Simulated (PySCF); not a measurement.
Compound: ZrCp2Cl2, C10H10Cl2Zr (singlet state).
Bonds: Zr1–C2, Zr1–C3, Zr1–C4, Zr1–C5, Zr1–C6, Zr1–C12, Zr1–C13, Zr1–C14, Zr1–C15, Zr1–C16, Zr1–Cl22, Zr1–Cl23, C2–C3, C2–C6, C3–C4, C4–C5, C5–C6, C12–C13, C12–C16, C13–C14, C14–C15, C15–C16. Hydrogens: H7 on C2; H8 on C3; H9 on C4; H10 on C5; H11 on C6; H17 on C12; H18 on C13; H19 on C14; H20 on C15; H21 on C16.

The calculation used PBE0-D3(BJ)/def2-SVP geometry optimisation, gas phase, def2 core potentials past Kr (PySCF 2.14.0).

(1) How far are the bound atoms from Zr1?

(2) List the angles at Zr1, the widest 15.

(3) Describe the arrangement about Zr1 in numbers.

(4) What are the other bond lengths?

(5) Give some angles away from the centre.

(6) What are the rotational constants (commonest isotopes, rigid rotor)?

Answers

(1) 12 atoms: Cl22 2.412 Å, Cl23 2.419 Å, C16 2.497 Å, C6 2.498 Å, C12 2.498 Å, C3 2.509 Å, C2 2.511 Å, C13 2.522 Å, C14 2.525 Å, C15 2.531 Å, C4 2.534 Å, C5 2.535 Å. The nearest atom not counted as bound is H11, at 3.16 Å (others tie with it).

(2) 
```csv
angle,degrees,distance of the outer atoms (Å)
C4–Zr1–C14,168.3,5.03
C5–Zr1–C15,161.6,5.00
C5–Zr1–C14,159.3,4.98
C4–Zr1–C13,157.8,4.96
C3–Zr1–C14,142.1,4.76
C4–Zr1–C15,138.3,4.73
C3–Zr1–C13,136.8,4.68
C6–Zr1–C14,135.7,4.65
C16–Zr1–Cl23,134.2,4.53
C6–Zr1–Cl22,133.9,4.52
C12–Zr1–Cl22,132.8,4.50
C6–Zr1–C15,132.6,4.61
C3–Zr1–Cl23,131.5,4.49
C4–Zr1–C12,131.1,4.58
C5–Zr1–C16,130.4,4.57
```

(3) Angles from 32.2° to 168.3°. Some of the bound atoms are bonded to each other. The Zr–C distances aren't all alike: 2.497 to 2.535 Å.

(4) C2–C3 and 4 like bonds 1.411 Å; C2–C6 and 4 like bonds 1.420 Å. (A selection.)

(5) Zr1–C2–C3 73.6°, C3–C2–C6 108.0°, Zr1–C3–C4 74.6°, Zr1–C5–C6 72.2°.

(6) A = 692.6, B = 569.5, C = 549.1 MHz: an asymmetric top.

Point group: near Cs, missed by 0.40 Å at most; the miss may be what the optimiser left on a soft mode. Charge 0, singlet. Stationary, but not proved a minimum.

Hardware: one thread, Intel Xeon Platinum 8259CL at 2.50 GHz (x86_64), shared host. Cost: 21 min, 1.8 GiB resident at most. That covers the optimisation of the geometry.
